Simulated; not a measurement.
Reaction (formal exchange of groups at the In–C bond): `O=[C]([SeH])[InH][OH]` + `CCO` → `C[CH2][InH][OH]` + `O=C(O)[SeH]`

Program: an electronic-structure code. Geometries: PBE0-D4/def2-TZVP. ΔE: electronic, gas phase. CCSD(T)/CBS is the MP2 limit (def2-TZVPP, def2-QZVPP) plus CCSD(T) − MP2 in def2-TZVPP, frozen cores. DFT in def2-TZVPP. HSE06 is defined as in plane-wave codes. Elements past krypton have def2 core potentials. For In, Se outer-core shells are correlated without core-valence functions, which leaves a few kJ/mol of doubt a bond. Scalar relativity is left out up to krypton. One conformer a species, not always the lowest.

`O=[C]([SeH])[InH][OH]`:

Cartesian coordinates in Å:
```
O -0.194 -0.079 -1.666
C 0.295 -0.462 -0.650
Se 1.577 -1.944 -0.582
In -0.231 0.509 1.286
O -1.532 1.932 0.837
H 1.574 -2.207 -2.030
H 0.220 0.290 2.913
H -1.709 1.961 -0.108
```

`CCO`:

Z-matrix (Å, degrees):
```
C
C 1 1.513
H 1 1.092 2 110.6
H 1 1.093 2 110.8 3 120.4
H 1 1.095 2 111.1 3 -120.1
O 2 1.413 1 112.9 3 56.8
H 2 1.099 1 110.2 3 -178.8
H 2 1.093 1 110.3 3 -60.9
H 6 0.961 2 108.2 1 58.8
```

`C[CH2][InH][OH]`:

```xyz
11

C    -0.149    1.635   -0.604
C     0.313    0.512    0.314
In   -0.390   -1.464   -0.196
O     0.228   -2.918    1.032
H     0.179    1.480   -1.636
H    -1.238    1.723   -0.626
H     0.247    2.604   -0.283
H    -0.004    0.693    1.346
H     1.405    0.451    0.342
H    -1.379   -2.110   -1.437
H     0.787   -2.605    1.746
```

`O=C(O)[SeH]`:

Cartesian coordinates in Å:
```
O -0.224 -0.781 1.077
C 0.120 -0.134 0.137
O 1.373 -0.060 -0.329
Se -1.003 0.973 -0.962
H 1.917 -0.625 0.240
H -2.184 0.627 -0.164
```

```tsv
level	ΔE (kJ/mol)
r2SCAN0-D4	-79.6
ωB97X-V	-79.2
PBE-QIDH	-82.7
BLYP	-57.7
HSE06	-76.1
CCSD(T)/def2-SVP	-77.9
MP2/CBS(def2)	-81.4
CCSD/CBS(def2)	-75.8
```

Problem. What does CCSD(T)/CBS give? (An estimate is asked.)

Solution. The calculation gave: -73.4 kJ/mol. The listed levels differ from it by -6.2, -5.8, -9.3, 15.7, -2.7, -4.5, -8.0, -2.4 kJ/mol.

Largest T1 diagnostic among the species: 0.017.

From PBE to PBE0 (25 % exact exchange), in def2-TZVPP and without D4, ΔE moves by −8.9 kJ/mol. At CCSD(T), def2-SVP lies −4.5 kJ/mol from the extrapolated value and def2-TZVPP −0.4 kJ/mol. Leaving LDA and LC-ωPBE aside and taking each functional with its dispersion term where it has one, the values, not all of them listed here, spread over 24.7 kJ/mol, from PBE-QIDH to BLYP-D4. LDA lies −12.6 kJ/mol from PBE without D4.

CCSD(T)/CBS has its own doubt, a few kJ/mol and more with outer-core shells, so smaller differences from it don't rank the levels.

Wall times of runs on species here (6 to 11 atoms): BLYP-D4/def2-TZVPP single point (4 runs), 1.2 to 8.1 s each; r2SCAN0-D4/def2-TZVPP single point (4 runs), 2.4 to 19 s each; LC-wPBE/def2-TZVPP single point (2 runs), 2.5 to 10 s each; wB97X-V/def2-TZVPP single point (4 runs), 4.3 to 28 s each; PBE0-D4/def2-TZVP relaxation (4 runs), 14 s to 3 min each; PBE0-D4/def2-TZVP vibrational analysis (4 runs), 63 s to 6.2 min each. They ran on 2 to 4 threads of various AMD EPYC and Intel Xeon processors (where recorded). Some hosts were shared with other jobs. The program was a development build.
